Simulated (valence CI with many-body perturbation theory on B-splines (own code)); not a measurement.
## Basis-set convergence for Es93+

Calculated by configuration interaction combined with many-body perturbation theory (CI+MBPT): four valence electrons over a frozen Dirac-Fock core [He], a basis of 9 s, 9 p, 8 d, 6 f, 3 g, 1 h functions for each j, with the one-electron correlation potential Σ1 (screened to all orders), the two-electron term Σ2, the three-electron term Σ3, Breit, model QED; selected single and double excitations, second order for the rest, scaled by the run's own slope (own B-spline code, finite nucleus).

No measured spectrum was set against this ion. As an estimate, large intervals hold to a few tenths of a per cent, small ones and those within an open d or f shell to about a per cent.

The reference run has the lowest level (2s^2 2p1/2^2) J=0 and an ionisation energy of 37441.1 eV. Its largest variational space holds 20000 state functions.

Levels are named by their leading jj configuration (3d3/2^4 stands for four electrons in 3d with j = 3/2), which in mixed levels can hold well under half, so a name can repeat and another be missing. Letters in brackets count levels of one name in rising energy.

Changed runs:
A. basis 6 s, 6 p, 5 d, 3 f, 1 g
B. basis 5 s, 5 p, 4 d, 2 f

Excitation energies of the reference run in eV, and shifts in cm⁻¹:

```tsv
Level	Reference	A	B
(2s^2 2p1/2 2p3/2) J=1	5772	+730	+505
(2s^2 2p1/2 2p3/2) J=2	5787	+1007	+1065
(2s 2p1/2^2 2p3/2) J=2	6273	+604	-113
(2s 2p1/2^2 2p3/2) J=1	6407	+608	+161
(2s^2 2p3/2^2) J=2	11627	+1274	+971
(2s^2 2p3/2^2) J=0	11725	+1069	+912
(2s 2p1/2 2p3/2^2) J=2 [a]	12013	+905	-131
(2s 2p1/2 2p3/2^2) J=3	12058	+1621	+1026
(2s 2p1/2 2p3/2^2) J=0	12174	+651	-87
(2s 2p1/2 2p3/2^2) J=1 [a]	12207	+1302	+687
(2s 2p1/2 2p3/2^2) J=2 [b]	12209	+1441	+1108
(2s 2p1/2 2p3/2^2) J=1 [b]	12217	+1236	+652
Ionisation energy (eV)	37441.1	+0.13	+0.043
```

Time and hardware: 3 timed runs behind this took 5.2 to 19 s of wall time each, on one thread of Arm Neoverse V1. The hosts were shared with other jobs, which can slow a run.
